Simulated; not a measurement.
Program: an electronic-structure code.

Input:

```yaml
crystal:
  periodic: [false, false, false]
  atoms:
    - { symbol: Ge, position_ang: [0.0, 0.0, 0.0] }
    - { symbol: O, position_ang: [0.0, 0.0, 2.12] }
    - { symbol: H, position_ang: [-0.9095, -0.2814, 2.4571] }
    - { symbol: F, position_ang: [1.5842, 0.0, -0.5594] }
    - { symbol: F, position_ang: [-0.7913, 1.3709, -0.5594] }
    - { symbol: F, position_ang: [-0.7913, -1.3709, -0.5594] }
    - { symbol: H, position_ang: [0.9656, -1.4663, 0.5833] }
    - { symbol: H, position_ang: [0.7487, -1.1369, 1.5265] }
basis:
  gaussian: { orbitals: def2-SVP }
hamiltonian:
  xc: r2scan
  dispersion: d4
neb:
  order_check: false
  images: 9
  f_tol: 0.03
  max_iterations: 60
  final_atoms:
    - { symbol: Ge, position_ang: [0.0, 0.0, 0.0] }
    - { symbol: O, position_ang: [0.0, 0.0, 2.12] }
    - { symbol: H, position_ang: [-0.9095, -0.2814, 2.4571] }
    - { symbol: F, position_ang: [1.5842, 0.0, -0.5594] }
    - { symbol: F, position_ang: [-0.7913, 1.3709, -0.5594] }
    - { symbol: F, position_ang: [-0.7913, -1.3709, -0.5594] }
    - { symbol: H, position_ang: [0.9656, -1.4663, 0.5833] }
    - { symbol: H, position_ang: [0.7487, -1.1369, 1.5265] }
  initial_path:
    images:
      - { positions_ang: [[0.0, 0.0, 0.0], [0.0, 0.0, 2.12], [-0.9095, -0.2814, 2.4571], [1.5842, 0.0, -0.5594], [-0.7913, 1.3709, -0.5594], [-0.7913, -1.3709, -0.5594], [0.9656, -1.4663, 0.5833], [0.7487, -1.1369, 1.5265]] }
      - { positions_ang: [[0.0, 0.0, 0.0], [0.0, 0.0, 2.12], [-0.9095, -0.2814, 2.4571], [1.5842, 0.0, -0.5594], [-0.7913, 1.3709, -0.5594], [-0.7913, -1.3709, -0.5594], [0.9656, -1.4663, 0.5833], [0.7487, -1.1369, 1.5265]] }
      - { positions_ang: [[0.0, 0.0, 0.0], [0.0, 0.0, 2.12], [-0.9095, -0.2814, 2.4571], [1.5842, 0.0, -0.5594], [-0.7913, 1.3709, -0.5594], [-0.7913, -1.3709, -0.5594], [0.9656, -1.4663, 0.5833], [0.7487, -1.1369, 1.5265]] }
      - { positions_ang: [[0.0, 0.0, 0.0], [0.0, 0.0, 2.12], [-0.9095, -0.2814, 2.4571], [1.5842, 0.0, -0.5594], [-0.7913, 1.3709, -0.5594], [-0.7913, -1.3709, -0.5594], [0.9656, -1.4663, 0.5833], [0.7487, -1.1369, 1.5265]] }
      - { positions_ang: [[0.0, 0.0, 0.0], [0.0, 0.0, 2.12], [-0.9095, -0.2814, 2.4571], [1.5842, 0.0, -0.5594], [-0.7913, 1.3709, -0.5594], [-0.7913, -1.3709, -0.5594], [0.9656, -1.4663, 0.5833], [0.7487, -1.1369, 1.5265]] }
      - { positions_ang: [[0.0, 0.0, 0.0], [0.0, 0.0, 2.12], [-0.9095, -0.2814, 2.4571], [1.5842, 0.0, -0.5594], [-0.7913, 1.3709, -0.5594], [-0.7913, -1.3709, -0.5594], [0.9656, -1.4663, 0.5833], [0.7487, -1.1369, 1.5265]] }
      - { positions_ang: [[0.0, 0.0, 0.0], [0.0, 0.0, 2.12], [-0.9095, -0.2814, 2.4571], [1.5842, 0.0, -0.5594], [-0.7913, 1.3709, -0.5594], [-0.7913, -1.3709, -0.5594], [0.9656, -1.4663, 0.5833], [0.7487, -1.1369, 1.5265]] }
      - { positions_ang: [[0.0, 0.0, 0.0], [0.0, 0.0, 2.12], [-0.9095, -0.2814, 2.4571], [1.5842, 0.0, -0.5594], [-0.7913, 1.3709, -0.5594], [-0.7913, -1.3709, -0.5594], [0.9656, -1.4663, 0.5833], [0.7487, -1.1369, 1.5265]] }
      - { positions_ang: [[0.0, 0.0, 0.0], [0.0, 0.0, 2.12], [-0.9095, -0.2814, 2.4571], [1.5842, 0.0, -0.5594], [-0.7913, 1.3709, -0.5594], [-0.7913, -1.3709, -0.5594], [0.9656, -1.4663, 0.5833], [0.7487, -1.1369, 1.5265]] }
      - { positions_ang: [[0.0, 0.0, 0.0], [0.0, 0.0, 2.12], [-0.9095, -0.2814, 2.4571], [1.5842, 0.0, -0.5594], [-0.7913, 1.3709, -0.5594], [-0.7913, -1.3709, -0.5594], [0.9656, -1.4663, 0.5833], [0.7487, -1.1369, 1.5265]] }
      - { positions_ang: [[0.0, 0.0, 0.0], [0.0, 0.0, 2.12], [-0.9095, -0.2814, 2.4571], [1.5842, 0.0, -0.5594], [-0.7913, 1.3709, -0.5594], [-0.7913, -1.3709, -0.5594], [0.9656, -1.4663, 0.5833], [0.7487, -1.1369, 1.5265]] }
```

Command:

```bash
$ dft run input.yaml --threads 4 --pin off --max-ram 5120MiB --backend cpu --events-out ev --progress --plain --runs-dir out
```

Q: What happens?

A: The program refused the input.

```
Error: invalid value for `neb.final_atoms`: is identical to crystal.atoms — the two endpoints must differ for a path to exist
```
